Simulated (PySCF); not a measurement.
C4H9O, charge -1, singlet, geometry from GFN2-xTB (a state made from the parent by changing its charge) (in this run its highest filled SCF level lies above zero, so its values depend strongly on the basis, on diffuse functions most of all), with bond 11-3 at 1.3 times its length; CAMB3LYP/3-21G run with PySCF.

The PySCF input:
```python
from pyscf import gto, scf, dft

mol = gto.Mole()
mol.atom = '''
    C     1.10949392    0.09572949   -1.03201111
    C     0.08243878   -0.05232472    0.16627085
    C    -1.00894904   -1.07879963   -0.35128482
    C    -0.66686474    1.34251903    0.24108482
    O     0.64050684   -0.40653611    1.29183890
    H     0.61890305    0.39257353   -1.96205636
    H     1.85790060    0.84253122   -0.77060990
    H     1.61807830   -0.85496330   -1.18589775
    H    -1.46103704   -0.76060843   -1.29370233
    H    -1.78956904   -1.17973675    0.40144360
    H    -0.40481620   -2.34631769   -0.53301282
    H     0.04475870    2.11513815    0.52884816
    H    -1.12517016    1.61670257   -0.71209905
    H    -1.44040118    1.29172040    1.00607950
'''
mol.basis = '3-21g'
mol.charge = -1
mol.verbose = 4
mol.build()

mf = dft.RKS(mol)
mf.xc = 'camb3lyp'
mf.level_shift = 1.0
mf.max_cycle = 100
mf.kernel()
```

The log (banner, timings and long lists left out):

```
PySCF version 2.14.0

[INPUT] verbose = 4
[INPUT] num. atoms = 14
[INPUT] num. electrons = 42
[INPUT] charge = -1
[INPUT] spin (= nelec alpha-beta = 2S) = 0
[INPUT] symmetry False subgroup None
[INPUT] Mole.unit = angstrom
[INPUT] Symbol           X                Y                Z      unit          X                Y                Z       unit  Magmom
[INPUT]  1 C      1.109493920000   0.095729490000  -1.032011110000 AA    2.096639645670   0.180902518144  -1.950218355408 Bohr   0.0
[INPUT]  2 C      0.082438780000  -0.052324720000   0.166270850000 AA    0.155786716243  -0.098879390345   0.314206368999 Bohr   0.0
[INPUT]  3 C     -1.008949040000  -1.078799630000  -0.351284820000 AA   -1.906637359243  -2.038635843982  -0.663832101517 Bohr   0.0
[INPUT]  4 C     -0.666864740000   1.342519030000   0.241084820000 AA   -1.260191720729   2.536993283717   0.455584282590 Bohr   0.0
[INPUT]  5 O      0.640506840000  -0.406536110000   1.291838900000 AA    1.210382508511  -0.768241907646   2.441221718059 Bohr   0.0
[INPUT]  6 H      0.618903050000   0.392573530000  -1.962056360000 AA    1.169557262158   0.741856455454  -3.707749161361 Bohr   0.0
[INPUT]  7 H      1.857900600000   0.842531220000  -0.770609900000 AA    3.510923300665   1.592153257196  -1.456241659878 Bohr   0.0
[INPUT]  8 H      1.618078300000  -0.854963300000  -1.185897750000 AA    3.057724835102  -1.615646483554  -2.241021959238 Bohr   0.0
[INPUT]  9 H     -1.461037040000  -0.760608430000  -1.293702330000 AA   -2.760959863445  -1.437341620735  -2.444743090412 Bohr   0.0
[INPUT] 10 H     -1.789569040000  -1.179736750000   0.401443600000 AA   -3.381795366601  -2.229379356584   0.758618458459 Bohr   0.0
[INPUT] 11 H     -0.404816200000  -2.346317690000  -0.533012820000 AA   -0.764991748787  -4.433897835322  -1.007248250682 Bohr   0.0
[INPUT] 12 H      0.044758700000   2.115138150000   0.528848160000 AA    0.084581684692   3.997031819119   0.999378183880 Bohr   0.0
[INPUT] 13 H     -1.125170160000   1.616702570000  -0.712099050000 AA   -2.126263445933   3.055125082180  -1.345672178063 Bohr   0.0
[INPUT] 14 H     -1.440401180000   1.291720400000   1.006079500000 AA   -2.721963739700   2.440997785514   1.901214714539 Bohr   0.0

nuclear repulsion = 187.237891131192
number of shells = 43
number of NR pGTOs = 102
number of NR cGTOs = 63
basis = 3-21g
ecp = {}

******** <class 'pyscf.dft.rks.RKS'> ********
method = RKS
initial guess = minao
damping factor = 0
level_shift factor = 1.0
DIIS = <class 'pyscf.scf.diis.CDIIS'>
diis_start_cycle = 1
diis_space = 8
diis_damp = 0
SCF conv_tol = 1e-09
SCF conv_tol_grad = None
SCF max_cycles = 100
direct_scf = True
direct_scf_tol = 1e-13
XC library pyscf.dft.libxc version 7.1.2
    S. Lehtola, C. Steigemann, M. J. T. Oliveira, and M. A. L. Marques,  SoftwareX 7, 1–5 (2018)
XC functionals = camb3lyp
    T. Yanai, D. P. Tew, and N. C. Handy,  Chem. Phys. Lett. 393, 51 (2004)
radial grids:
    Treutler-Ahlrichs [JCP 102, 346 (1995); DOI:10.1063/1.469408] (M4) radial grids

becke partition: Becke, JCP 88, 2547 (1988); DOI:10.1063/1.454033
pruning grids: <function nwchem_prune>
grids dens level: 3
symmetrized grids: False
atomic radii adjust function: <function treutler_atomic_radii_adjust>
small_rho_cutoff = 0
Set gradient conv threshold to 3.16228e-05
Initial guess from minao.
tot grids = 158832
init E= -231.674037559893
  HOMO = 0.283434167105239  LUMO = 0.847766469812521  gap/eV = 15.35626
cycle= 1 E= -231.293624437501  delta_E= 0.38  |g|= 1.13  |ddm|= 3.31
  HOMO = 0.301919450740976  LUMO = 1.26871345803025  gap/eV = 26.30780
cycle= 2 E= -231.541312836772  delta_E= -0.248  |g|= 0.378  |ddm|= 1.36
  HOMO = 0.0710167455150978  LUMO = 1.29836582111903  gap/eV = 33.39787
cycle= 3 E= -231.567985407668  delta_E= -0.0267  |g|= 0.165  |ddm|= 0.488
  HOMO = 0.0360033901268584  LUMO = 1.30961328415282  gap/eV = 34.65669
cycle= 4 E= -231.574525218024  delta_E= -0.00654  |g|= 0.0658  |ddm|= 0.225
  HOMO = 0.0277134713235634  LUMO = 1.30694819362421  gap/eV = 34.80975
cycle= 5 E= -231.576088641691  delta_E= -0.00156  |g|= 0.0331  |ddm|= 0.127
  HOMO = 0.027357148258567  LUMO = 1.30831867792239  gap/eV = 34.85674
cycle= 6 E= -231.576600737799  delta_E= -0.000512  |g|= 0.0192  |ddm|= 0.0791
  HOMO = 0.0245482893961817  LUMO = 1.3078019751851  gap/eV = 34.91911
cycle= 7 E= -231.576786737926  delta_E= -0.000186  |g|= 0.0123  |ddm|= 0.0475
  HOMO = 0.0237128856035582  LUMO = 1.30801186686286  gap/eV = 34.94756
cycle= 8 E= -231.576860423926  delta_E= -7.37e-05  |g|= 0.00858  |ddm|= 0.0309
  HOMO = 0.0235915712632592  LUMO = 1.30797887844694  gap/eV = 34.94996
cycle= 9 E= -231.576892036457  delta_E= -3.16e-05  |g|= 0.0061  |ddm|= 0.0204
  HOMO = 0.0233460781116568  LUMO = 1.3080110278833  gap/eV = 34.95751
cycle= 10 E= -231.576905826333  delta_E= -1.38e-05  |g|= 0.00435  |ddm|= 0.0133
  HOMO = 0.0233149014035054  LUMO = 1.30800550229165  gap/eV = 34.95821
cycle= 11 E= -231.576912267132  delta_E= -6.44e-06  |g|= 0.00306  |ddm|= 0.00895
  HOMO = 0.0232967110651353  LUMO = 1.30801433419587  gap/eV = 34.95895
cycle= 12 E= -231.576915308692  delta_E= -3.04e-06  |g|= 0.00214  |ddm|= 0.00596
  HOMO = 0.0232806446236796  LUMO = 1.30800622142258  gap/eV = 34.95916
cycle= 13 E= -231.576916768218  delta_E= -1.46e-06  |g|= 0.0015  |ddm|= 0.00403
  HOMO = 0.0232717398789032  LUMO = 1.30800484799015  gap/eV = 34.95937
cycle= 14 E= -231.57691749933  delta_E= -7.31e-07  |g|= 0.00106  |ddm|= 0.00278
  HOMO = 0.0232790242526884  LUMO = 1.30801284389811  gap/eV = 34.95939
cycle= 15 E= -231.576917874372  delta_E= -3.75e-07  |g|= 0.00075  |ddm|= 0.00197
  HOMO = 0.023276978469688  LUMO = 1.30800529763289  gap/eV = 34.95924
cycle= 16 E= -231.576918078385  delta_E= -2.04e-07  |g|= 0.000527  |ddm|= 0.00145
  HOMO = 0.0232821432222868  LUMO = 1.30800576541639  gap/eV = 34.95911
cycle= 17 E= -231.576918189675  delta_E= -1.11e-07  |g|= 0.00037  |ddm|= 0.00108
  HOMO = 0.0232847003526952  LUMO = 1.3080056473648  gap/eV = 34.95904
cycle= 18 E= -231.576918249221  delta_E= -5.95e-08  |g|= 0.000264  |ddm|= 0.000793
  HOMO = 0.0232831723945201  LUMO = 1.30800596609258  gap/eV = 34.95909
cycle= 19 E= -231.576918282638  delta_E= -3.34e-08  |g|= 0.000189  |ddm|= 0.000596
  HOMO = 0.0232835192817002  LUMO = 1.30800518567208  gap/eV = 34.95906
cycle= 20 E= -231.576918302087  delta_E= -1.94e-08  |g|= 0.000136  |ddm|= 0.000461
  HOMO = 0.0232842059318344  LUMO = 1.30800520603362  gap/eV = 34.95904
cycle= 21 E= -231.57691831315  delta_E= -1.11e-08  |g|= 9.93e-05  |ddm|= 0.000347
  HOMO = 0.0232840501518447  LUMO = 1.30800506446991  gap/eV = 34.95904
cycle= 22 E= -231.576918319568  delta_E= -6.42e-09  |g|= 7.28e-05  |ddm|= 0.000266
  HOMO = 0.0232843227787263  LUMO = 1.30800477358654  gap/eV = 34.95902
cycle= 23 E= -231.576918323406  delta_E= -3.84e-09  |g|= 5.34e-05  |ddm|= 0.000208
  HOMO = 0.0232842672033479  LUMO = 1.30800498999708  gap/eV = 34.95903
cycle= 24 E= -231.576918325657  delta_E= -2.25e-09  |g|= 3.96e-05  |ddm|= 0.000161
  HOMO = 0.0232846798453746  LUMO = 1.30800482135071  gap/eV = 34.95902
cycle= 25 E= -231.576918326988  delta_E= -1.33e-09  |g|= 2.96e-05  |ddm|= 0.000125
  HOMO = 0.0232842939539668  LUMO = 1.30800492935819  gap/eV = 34.95903
cycle= 26 E= -231.57691832777  delta_E= -7.82e-10  |g|= 2.24e-05  |ddm|= 9.66e-05
  HOMO = 0.0232875931763553  LUMO = 0.308004983217673  gap/eV = 7.74755
Extra cycle  E= -231.576918328705  delta_E= -9.36e-10  |g|= 1.77e-05  |ddm|= 0.000211
converged SCF energy = -231.576918328705
```
